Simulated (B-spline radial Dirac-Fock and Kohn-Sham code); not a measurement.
Relativistic shifts of the levels of Rf⁷¹⁺

System: the Rf⁷¹⁺ ion in the configuration [Ar] 3d10 4s2 4p3 (predicted ground configuration).

Both columns are ΔSCF binding energies of the configuration average from a radial B-spline solver: non-relativistic Hartree-Fock with a point nucleus, and Dirac-Fock with a finite nucleus and the Coulomb interaction alone, averaged over the two j levels with weights 2j+1.

```tsv
shell	Hartree-Fock (eV)	Dirac-Fock (eV)	shift (eV)	shift (%)
1s	135007.7	162824.0	+27816.23	+20.60
2s	27975.9	35953.2	+7977.31	+28.51
3s	10550.5	12791.6	+2241.06	+21.24
3d	9651.3	9711.8	+60.52	+0.63
4s	5383.9	6218.3	+834.35	+15.50
4p	5240.0	5609.9	+369.96	+7.06
```

Relativity binds 1s, 2s, 3s, 3d, 4s, 4p more strongly, among those listed most of all 2s in relative terms.

Values without a named source are computed, but for edge energies of neutral atoms, which are taken from tables.
